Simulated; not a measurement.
`CC1BN1`, charge 0, multiplicity 1.

(1) Give a relaxed structure at PBE0-D4/def2-TZVP (the Gaussian-basis code of the program). (Best estimate.)

Answers

(1) Computed: 
Z-matrix (Å, degrees):
```
C
C 1 1.507
H 1 1.096 2 112.0
H 1 1.094 2 110.3 3 119.6
H 1 1.093 2 111.3 3 -120.9
B 2 1.564 1 123.9 3 139.5
N 2 1.468 1 118.5 3 77.5
H 2 1.092 1 113.5 3 -61.1
H 6 1.184 2 155.5 1 75.8
H 7 1.004 2 135.6 1 -66.5
```
This is one stationary point; other conformers may exist.

Wall time of a run on this molecule: PBE0-D4/def2-TZVP vibrational analysis, 2.2 min. It ran on 2 threads of Arm Neoverse V1. Shared host; development build.
